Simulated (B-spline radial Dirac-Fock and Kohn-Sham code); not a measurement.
**Magnetic form factor of the 6d shell of Cm**

System: neutral curium, [Rn] 5f8 6d1 7s1 (not the ground configuration).

The computed values come from a radial atomic solver: relativistic Hartree-Fock (Dirac-Fock) wave functions, averaged over the configuration. ⟨j_K⟩ is the integral of the 6d radial density with the spherical Bessel function j_K(4πsr), s = sin θ/λ.

```tsv
s (Å⁻¹)	⟨j0⟩	⟨j2⟩	⟨j4⟩
0	1.0000	0.0000	0.0000
0.05	0.6826	0.1133	0.0093
0.1	0.2651	0.1949	0.0549
0.15	0.0667	0.1664	0.0873
0.2	-0.0023	0.1135	0.0908
0.25	-0.0188	0.0690	0.0798
0.3	-0.0162	0.0376	0.0644
0.35	-0.0085	0.0174	0.0491
0.4	-0.0011	0.0056	0.0356
0.45	0.0041	-0.0004	0.0245
0.5	0.0069	-0.0026	0.0158
0.6	0.0073	-0.0016	0.0049
0.7	0.0045	0.0012	0.0003
0.8	0.0017	0.0032	-0.0008
0.9	-0.0002	0.0037	-0.0002
1	-0.0009	0.0033	0.0008
1.1	-0.0008	0.0024	0.0017
1.2	-0.0003	0.0014	0.0021
1.4	0.0007	0.0001	0.0020
1.6	0.0011	-0.0003	0.0012
```

Radial moments of the shell: ⟨r²⟩ = 22.12, ⟨r⁴⟩ = 1101, ⟨r⁶⟩ = 99530 in powers of bohr.
